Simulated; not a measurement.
Reactions of BrClHInO, SMILES `[OH][In]([Cl])[Br]`.

Program: an electronic-structure code. Geometries: PBE0-D4/def2-TZVP. ΔE: electronic, gas phase. CBS: MP2 limit from def2 TZ/QZ plus the TZ coupled-cluster correction, frozen cores. This one scheme is used for every species, atoms too. Functionals use def2-TZVPP. B3LYP here is the variant with VWN-RPA as its local correlation; programs differ in this. No spin–orbit coupling; open shells (•) take unrestricted orbitals. Spin–orbit coupling would lower the free atoms: a little for Cl. def2 core potentials past Kr. For Br, In outer-core shells are correlated without core-valence functions, so the limit isn't a true one: a few kJ/mol of doubt a bond, and 10 to 20 or more in all where bonds break to atoms. Scalar relativity is left out up to krypton. One conformer a species, not always the lowest.

```json
{"reaction": "`[OH][In]([Cl])[Br]` → Cl• + `[OH][In][Br]`•", "CCSD/CBS(def2) (kJ/mol)": "370", "HF/CBS(def2) (kJ/mol)": "274", "B3LYP-D4 (kJ/mol)": "340", "ωB97M-V (kJ/mol)": "372"}
{"reaction": "`[OH][In]([Cl])[Br]` + H₂ → `[OH][InH][Cl]` + HBr", "CCSD/CBS(def2) (kJ/mol)": "98", "HF/CBS(def2) (kJ/mol)": "97", "B3LYP-D4 (kJ/mol)": "96", "ωB97M-V (kJ/mol)": "93"}
{"reaction": "`[OH][In]([Cl])[Br]` + HBr → `[Cl][In]([Br])[Br]` + H₂O", "CCSD/CBS(def2) (kJ/mol)": "-108", "HF/CBS(def2) (kJ/mol)": "-119", "B3LYP-D4 (kJ/mol)": "-103", "ωB97M-V (kJ/mol)": "-104"}
{"reaction": "`[OH][In]([Cl])[Br]` + H₂O → `[OH][In]([OH])[Cl]` + HBr", "CCSD/CBS(def2) (kJ/mol)": "110", "HF/CBS(def2) (kJ/mol)": "122", "B3LYP-D4 (kJ/mol)": "106", "ωB97M-V (kJ/mol)": "107"}
{"reaction": "`[OH][In]([Cl])[Br]` + `CC` → `C[CH2][In]([OH])[Cl]` + HBr", "CCSD/CBS(def2) (kJ/mol)": "145", "HF/CBS(def2) (kJ/mol)": "179", "B3LYP-D4 (kJ/mol)": "145", "ωB97M-V (kJ/mol)": "145"}
{"reaction": "`[OH][In]([Cl])[Br]` + H₂ → `[OH][InH][Br]` + HCl", "CCSD/CBS(def2) (kJ/mol)": "85", "HF/CBS(def2) (kJ/mol)": "85", "B3LYP-D4 (kJ/mol)": "86", "ωB97M-V (kJ/mol)": "83"}
{"reaction": "`[OH][In]([Cl])[Br]` + HCl → `[Cl][In]([Cl])[Br]` + H₂O", "CCSD/CBS(def2) (kJ/mol)": "-86", "HF/CBS(def2) (kJ/mol)": "-98", "B3LYP-D4 (kJ/mol)": "-84", "ωB97M-V (kJ/mol)": "-85"}
{"reaction": "`[OH][In]([Cl])[Br]` + NH₃ → `[NH2][In]([OH])[Br]` + HCl", "CCSD/CBS(def2) (kJ/mol)": "98", "HF/CBS(def2) (kJ/mol)": "117", "B3LYP-D4 (kJ/mol)": "101", "ωB97M-V (kJ/mol)": "100"}
{"reaction": "`[OH][In]([Cl])[Br]` + CH₃OH → `C[O][In]([OH])[Br]` + HCl", "CCSD/CBS(def2) (kJ/mol)": "91", "HF/CBS(def2) (kJ/mol)": "112", "B3LYP-D4 (kJ/mol)": "91", "ωB97M-V (kJ/mol)": "94"}
{"reaction": "`[OH][In]([Cl])[Br]` + HBr → `[OH][In]([Br])[Br]` + HCl", "CCSD/CBS(def2) (kJ/mol)": "-22", "HF/CBS(def2) (kJ/mol)": "-20", "B3LYP-D4 (kJ/mol)": "-19", "ωB97M-V (kJ/mol)": "-19"}
```

Give the CCSD(T)/CBS values in the same order. (Best estimate.)

The calculation gave: 379, 101, -105, 108, 142, 88, -83, 96, 88, -21 kJ/mol.

Largest T1 diagnostic: 0.018, for `[OH][In][Br]`•.

Wall times of runs on species here (2 to 11 atoms): PBE0-D4/def2-TZVPP single point (18 runs), 0.05 to 6 s each on 2 to 4 threads; B3LYP-D4/def2-TZVPP single point (18 runs), 0.1 to 9 s each on 2 to 4 threads; B97M-V/def2-TZVPP single point (16 runs), 0.15 to 13 s each on 2 to 4 threads; wB97M-V/def2-TZVPP single point (18 runs), 0.15 to 21 s each on 2 to 4 threads; PBE0-D4/def2-TZVP relaxation (18 runs), 0.15 s to 2.6 min each on 2 to 4 threads, plus one NVIDIA H100 GPU for 2 of the runs; PBE0-D4/def2-TZVP vibrational analysis (16 runs), 0.15 s to 3.3 min each on 2 to 4 threads, plus one NVIDIA H100 GPU for one of the runs. They ran on various AMD EPYC and Arm Neoverse processors (where recorded). Some hosts and some GPUs were shared, and the program was a development build.
